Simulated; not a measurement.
Species: Sg3+. Configuration: [Rn] 5f14 6d1 7p2 (not the ground configuration).

Calculated with a radial shooting solver on a logarithmic mesh with Libxc functionals: Dirac Kohn-Sham, BLYP, spin-unpolarised, spherical densities, finite nucleus; open shells are shared between the two j in proportion to 2j + 1; Fermi nuclear charge, rms radius 5.97 fm (estimated from 0.836 A^(1/3) + 0.57 fm).

Energy parts (hartree):
total: -40744.5930
kinetic: 54958.9434
electron-nucleus: -109745.5945
Hartree: 14671.3060
exchange-correlation: -629.2479

Orbitals (lengths in bohr, moments of r in powers of bohr; r(max) is where P^2 peaks; r(90%) holds 90 % of the orbital's charge):
1s1/2: occ. 2; eigenvalue (hartree) -6069.657; r(max) 0.006081; r(90%) 0.0205; small-component weight 1.79e-01
2s1/2: occ. 2; eigenvalue (hartree) -1202.071; r(max) 0.03845; r(90%) 0.0718; small-component weight 4.35e-02
2p1/2: occ. 2; eigenvalue (hartree) -1167.912; r(max) 0.02596; r(90%) 0.0611; small-component weight 4.40e-02
2p3/2: occ. 4; eigenvalue (hartree) -874.9310; r(max) 0.03692; r(90%) 0.0775; small-component weight 3.45e-02
3s1/2: occ. 2; eigenvalue (hartree) -317.6738; r(max) 0.1098; r(90%) 0.175; small-component weight 1.52e-02
3p1/2: occ. 2; eigenvalue (hartree) -301.3191; r(max) 0.1004; r(90%) 0.167; small-component weight 1.53e-02
3p3/2: occ. 4; eigenvalue (hartree) -231.3838; r(max) 0.1218; r(90%) 0.197; small-component weight 1.25e-02
3d3/2: occ. 4; eigenvalue (hartree) -205.7252; r(max) 0.09253; r(90%) 0.175; small-component weight 1.24e-02
3d5/2: occ. 6; eigenvalue (hartree) -192.9752; r(max) 0.09792; r(90%) 0.183; small-component weight 1.17e-02
4s1/2: occ. 2; eigenvalue (hartree) -88.53074; r(max) 0.2431; r(90%) 0.362; small-component weight 5.83e-03
4p1/2: occ. 2; eigenvalue (hartree) -80.70358; r(max) 0.2377; r(90%) 0.361; small-component weight 5.74e-03
4p3/2: occ. 4; eigenvalue (hartree) -61.23126; r(max) 0.2774; r(90%) 0.418; small-component weight 4.66e-03
4d3/2: occ. 4; eigenvalue (hartree) -48.96909; r(max) 0.2635; r(90%) 0.417; small-component weight 4.44e-03
4d5/2: occ. 6; eigenvalue (hartree) -45.65020; r(max) 0.2741; r(90%) 0.432; small-component weight 4.20e-03
4f5/2: occ. 6; eigenvalue (hartree) -29.50396; r(max) 0.2262; r(90%) 0.418; small-component weight 3.85e-03
4f7/2: occ. 8; eigenvalue (hartree) -28.55160; r(max) 0.2307; r(90%) 0.426; small-component weight 3.76e-03
5s1/2: occ. 2; eigenvalue (hartree) -22.43306; r(max) 0.4888; r(90%) 0.714; small-component weight 2.12e-03
5p1/2: occ. 2; eigenvalue (hartree) -19.06003; r(max) 0.4957; r(90%) 0.735; small-component weight 2.01e-03
5p3/2: occ. 4; eigenvalue (hartree) -13.74635; r(max) 0.5726; r(90%) 0.854; small-component weight 1.58e-03
5d3/2: occ. 4; eigenvalue (hartree) -8.82312; r(max) 0.5984; r(90%) 0.936; small-component weight 1.35e-03
5d5/2: occ. 6; eigenvalue (hartree) -8.05123; r(max) 0.6214; r(90%) 0.976; small-component weight 1.26e-03
5f5/2: occ. 6; eigenvalue (hartree) -2.44908; r(max) 0.6975; r(90%) 1.31; small-component weight 8.06e-04
5f7/2: occ. 8; eigenvalue (hartree) -2.31205; r(max) 0.7120; r(90%) 1.34; small-component weight 7.70e-04
6s1/2: occ. 2; eigenvalue (hartree) -4.59939; r(max) 1.000; r(90%) 1.53; small-component weight 5.59e-04
6p1/2: occ. 2; eigenvalue (hartree) -3.49775; r(max) 1.065; r(90%) 1.67; small-component weight 4.72e-04
6p3/2: occ. 4; eigenvalue (hartree) -2.54419; r(max) 1.267; r(90%) 2.01; small-component weight 3.28e-04
6d3/2: occ. 0.4; eigenvalue (hartree) -1.31326; r(max) 1.571; r(90%) 2.71; small-component weight 1.85e-04
6d5/2: occ. 0.6; eigenvalue (hartree) -1.23447; r(max) 1.651; r(90%) 2.84; small-component weight 1.67e-04
7p1/2: occ. 0.666667; eigenvalue (hartree) -0.96913; r(max) 2.570; r(90%) 3.98; small-component weight 8.94e-05
7p3/2: occ. 1.33333; eigenvalue (hartree) -0.80954; r(max) 3.028; r(90%) 4.60; small-component weight 6.96e-05

The highest occupied level is 7p3/2 at -22.029 eV. The density falls to 0.001 e/bohr^3 at r = 4.52 bohr. The electron density at the nucleus is 2.053e+07 e/bohr^3. Summed over all electrons, <r^2> = 63.40 bohr^2, which gives a Langevin (diamagnetic) susceptibility term of -50.2 x 10^-6 cm^3/mol.

Timing: the run behind this took 0.23 s (wall time) on one thread (processor not recorded).
